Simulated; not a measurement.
Reactions of C$_{6}$H$_{16}$BN, SMILES `CC(C)B(N)C(C)C`.

Program: an electronic-structure code. Geometries: PBE0-D4/def2-TZVP. ΔE: electronic, gas phase. CCSD(T)/CBS is the MP2 limit (def2-TZVPP, def2-QZVPP) plus CCSD(T) − MP2 in def2-TZVPP, frozen cores. This one scheme is used for every species. def2 core potentials past Kr. For Zr outer-core shells are correlated without core-valence functions, which leaves a few kJ/mol of doubt a bond. Each species was taken in one conformer, which may not be the lowest.

**Question.** Order these by ΔE at CCSD(T)/CBS, lowest first. (An estimate is asked.)
A. `CC(C)B(N)C(C)C` + `[NH2][Zr]([F])([F])[F]` → `CC(C)[NH][Zr]([F])([F])[F]` + `CC(C)BN`
B. `CC(C)B(N)C(C)C` + BH₃ → `BC(C)C` + `CC(C)BN`
C. `CC(C)B(N)C(C)C` + `CC(C)(C)N` → `CC(C)NC(C)(C)C` + `CC(C)BN`
D. `CC(C)B(N)C(C)C` + `CC(C)[Si]O` → `CC(C)B(C(C)C)C(C)C` + `N[Si]O`

**Answer.** B (-9.0 kJ/mol), D (+7.6 kJ/mol), A (+38.7 kJ/mol), C (+59.3 kJ/mol).

Largest T1 diagnostic: 0.017, for `[NH2][Zr]([F])([F])[F]`.

Wall-clock times of runs on species here: PBE0-D4/def2-TZVP vibrational analysis (7 runs), 3.5 s to 5.3 min each. They ran on 2 to 4 threads of various AMD EPYC and Arm Neoverse processors (where recorded). Some shared hosts; development build.
